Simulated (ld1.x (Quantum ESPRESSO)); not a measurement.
## LDA (PZ) RRKJ dataset for neptunium, scalar-relativistic all-electron reference.

Np, norm-conserving RRKJ (Kleinman–Bylander form), made with ld1.x (Quantum ESPRESSO) 7.5 (LDA (PZ), scalar-relativistic). Core [Rn], reference 5f4 6d1 7s2 7p0. Waves: 7s (bound): rc 3.15 bohr; 6d (bound): rc 3.20 bohr; 5f (bound): rc 1.00 bohr; 7p (bound, empty): rc 3.65 bohr. Local part: the p channel. Core correction: a·sin(br)/r model core inside 0.75 bohr.

Does the generator finish with these settings?

No. ld1.x (Quantum ESPRESSO) 7.5 stopped with "compute_chi: n is too large": the Bessel-function wave could not be built (negative determinant in compute_phi), and the routine for χ then failed on it.

The calculation behind this lasted 0.14 s of wall time on one thread (processor not recorded).
